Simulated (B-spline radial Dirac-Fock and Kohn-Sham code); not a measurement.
## Md⁷⁺: L3-M45M45 lines in intermediate coupling

System: Md⁷⁺, [Rn] 5f8.

Model: multi-electron Dirac-Fock with separately optimised hole states, Breit and Lamb-shift corrections added in first order. Program: a B-spline atomic structure program. The two-hole levels come from diagonalising the Coulomb interaction among the jj configurations; intensities are independent-particle Coulomb rates. Kinetic energies are from the vacuum level. Correlation and solid-state effects are left out. Open outer shells are spectators and are not coupled to the holes.

```tsv
kinetic energy (eV)	J	leading jj holes (weight)	leading LS term (weight)	intensity (%)
11291.0	0	M4M4 (1.00)	³P0 (0.56)	0.5
11325.0	2	M4M4 (1.00)	³F2 (0.65)	2.7
11586.1	4	M4M5 (1.00)	¹G4 (0.83)	47.2
11587.1	1	M4M5 (1.00)	³P1 (1.00)	0.4
11593.6	2	M4M5 (1.00)	³P2 (0.51)	6.1
11607.6	3	M4M5 (1.00)	³F3 (1.00)	8.1
11836.5	0	M5M5 (1.00)	¹S0 (0.56)	1.4
11865.8	2	M5M5 (1.00)	¹D2 (0.48)	7.7
11877.9	4	M5M5 (1.00)	³F4 (0.83)	25.9
```

The strongest line, by its leading LS label ¹G4, lies at 11586.1 eV. The mean weight of the leading component is 1.00 in jj and 0.71 in LS coupling, so jj labels describe these levels better.

Run: 90 s of CPU time on 1 thread of Neoverse-N1 (shared host), peak memory 0.62 GiB.

Values without a named source are computed, but for edge energies of neutral atoms, which are taken from tables.
